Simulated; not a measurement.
Ideal-gas functions of ClFHSn, SMILES `[F][SnH][Cl]` radical at 500 K and 1 bar, from a frequency run at PBE0-D4/def2-TZVP.

Molar mass 174.17 g/mol, point group C1 (symmetry number 1), electronic degeneracy 2, moments of inertia 53.873, 176.402, 225.602 u Å². Harmonic wavenumbers (cm⁻¹, unscaled): 140, 367, 477, 496, 610, 1737.

Use S(trans) = R[1.5 ln M + 2.5 ln T − 1.1517]; rotational temperatures θ = 24.2544 K / I; S(rot) = R[ln(√π/σ · √(T³/θAθBθC)) + 1.5]; for each mode x = 1.438777 ν̃/T, S = R[x/(eˣ − 1) − ln(1 − e⁻ˣ)] and H = RT x/(eˣ − 1); 1 cm⁻¹ = 0.0119627 kJ/mol; R = 8.31446 J/(mol·K).

Question: By hand: the entropy, in J/(mol·K).

Answer: Translation 184.0. Rotation: θ = 0.4502, 0.1375, 0.1075 K, giving 115.6. Vibration, mode by mode: 15.93, 8.24, 6.30, 6.03, 4.63, 0.34, in all 41.5. Electronic 5.8. Sum 346.9 J/(mol·K).

Question: By hand: H − E and G − E in kJ/mol, counted from the electronic energy.

Answer: Zero-point energy ½ × 3827 × 0.0119627 = 22.9; thermal vibration 11.2; translation, rotation and pV give 4 RT = 16.6. H − E = 50.7 kJ/mol, and G − E = 50.7 − 500 × 346.9/1000 = -122.7 kJ/mol.

Vibration gives 12 % of the entropy, 15.9 J/(mol·K) of it from the mode under 150 cm⁻¹: soft modes count most, and the harmonic formula is weakest for them. The sum counts one conformer and one mirror image; others add a mixing term.

Wall-clock times of runs on this molecule (4 atoms): PBE0-D4/def2-TZVP relaxation, 20 s; PBE0-D4/def2-TZVP vibrational analysis, 52 s. They ran on 2 threads (processor not recorded). The program was a development build.
